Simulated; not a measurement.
One change: `C[N](C)[InH][SH]` becomes `C[N](C)[Cd][SH]`.

PBE0-D4/def2-TZVP geometries, multiplicity 1. Each molecule was computed in one conformer, which needn't be the lowest.

Elements past krypton have def2 core potentials.

| property | `C[N](C)[InH][SH]` |
| --- | --- |
| size of the dipole moment (B3LYP/def2-TZVPP) / D | 1.78 |
| HOMO–LUMO gap (B3LYP/def2-TZVPP) / eV | 4.71 |
| size of the dipole moment (PBE/def2-TZVPP) / D | 1.85 |
| HOMO energy (B3LYP/def2-TZVPP) / eV | -5.93 |
| HOMO–LUMO gap (ωB97M-V/def2-TZVPP) / eV | 8.77 |
| HOMO–LUMO gap (PBE/def2-TZVPP) / eV | 3.30 |

(1) What does the change do to each property? (An estimate is asked.)

Results:

(1) The calculation gave: 
| property | `C[N](C)[Cd][SH]` | shift |
| --- | --- | --- |
| size of the dipole moment (B3LYP/def2-TZVPP) / D | 1.25 | -0.53 |
| HOMO–LUMO gap (B3LYP/def2-TZVPP) / eV | 4.37 | -0.34 |
| size of the dipole moment (PBE/def2-TZVPP) / D | 1.33 | -0.52 |
| HOMO energy (B3LYP/def2-TZVPP) / eV | -5.61 | 0.32 |
| HOMO–LUMO gap (ωB97M-V/def2-TZVPP) / eV | 8.74 | -0.03 |
| HOMO–LUMO gap (PBE/def2-TZVPP) / eV | 2.81 | -0.49 |

Dipoles are sizes alone; their direction can turn.

B3LYP here is the variant with VWN-RPA as its local correlation; programs differ in this.

Positive LUMOs are unbound, so they and the gaps depend on the basis.

Wall times of runs on species here (12 to 13 atoms): PBE0-D4/def2-TZVPP single point (2 runs), 3.3 to 3.8 s each; wB97M-V/def2-TZVPP single point (2 runs), 9 to 10 s each; PBE0-D4/def2-TZVP relaxation (2 runs), 35 to 53 s each. They ran on one NVIDIA H100 GPU, with 2 threads of AMD EPYC 7R13. The hosts and some GPUs were shared, and the program was a development build.
